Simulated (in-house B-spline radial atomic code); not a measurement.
**RPA and G0W0 on LC-wPBE: Fr**

Configuration [Rn] 7s1, highest spin, mean-field start LC-wPBE. Computed with a B-spline radial code for spherical atoms: all electrons, scalar-relativistic (spin-free one-electron X2C), finite nucleus, each spin shell either full or empty, empty states to l = 9 with an (l + 1/2)⁻⁴ tail; G0W0 by contour deformation at full frequency.

Without the two-electron picture change, the correlation of inner shells comes somewhat too large for so heavy an element.

RPA overbinds a lone outer s electron by self-correlation, and G0W0 tends to as well.

Command:
```bash
python run_gw.py task.json out
```
Settings (radii: box in bohr, nucleus in fm):
```
Z                        87
electrons                87
configuration            [Rn] 7s1
hamiltonian              x2c
method                   lc_wpbe
lmax                     9
rms_radius               5.6951
spin_polarised           True
box_radius               40
intervals                72
ion_configuration        [Xe] 4f14 5d10 6s2 6p6
```

Run time, properties included: 18 s on 1 thread of Intel(R) Xeon(R) Platinum 8488C (shared host).

Energies (hartree):

| term | value |
| --- | --- |
| mean-field total | -24265.18171 |
| Hartree-Fock functional on these orbitals | -24258.54468 |
| direct second order | -8.5657 |
| second-order exchange | 2.1092 |
| SOSEX correction | 2.0009 |

(1) What is the RPA correlation energy, and what remains with SOSEX?

Quasi-particle levels (eV):

| level | occupied | mean field | Σx - vxc | Σc | QP weight | G0W0 |
| --- | --- | --- | --- | --- | --- | --- |
| 7s up | yes | -3.992 | 0.43 | ? | ? | ? |
| 6p down | yes | -16.410 | -0.05 | -0.44 | 0.897 | -16.899 |
| 6p up | yes | -16.477 | -0.07 | -0.42 | 0.889 | -16.958 |

G0W0 = mean field + (Σx - vxc) + Σc, with Σc (partial-wave tail included) taken at the quasi-particle energy. Only the outer levels were computed. Levels of low weight are left out.

(2) Where does G0W0 put 7s up?

(3) What does it cost to remove one electron (to [Xe] 4f14 5d10 6s2 6p6) by differences of total energies, each species on its own start (correlation terms add to the Hartree-Fock functional)?

## Answers

(1) RPA gives -7.6051 hartree (-2.38 eV per electron); RPA + SOSEX gives -5.6042, and the second-order doubles -6.4564 hartree (no singles). RPA lacks exchange-type terms and so overcorrelates at short range.

(2) At -4.257 eV, with Σc = -0.69 eV and a quasi-particle weight of 0.955. The tabulated removal energy is 4.073 eV (NIST, measured); the calculation leaves out spin-orbit coupling, Breit and QED terms, and what these don't explain is the method's own error.

(3) LC-wPBE 3.858 eV, Hartree-Fock functional 3.552 eV, + RPA 4.143 eV, + RPA + SOSEX 3.920 eV, + second order 4.172 eV. Tabulated: 4.073 eV (NIST, measured); the calculation leaves out spin-orbit coupling, Breit and QED terms, and what these don't explain is the method's own error.
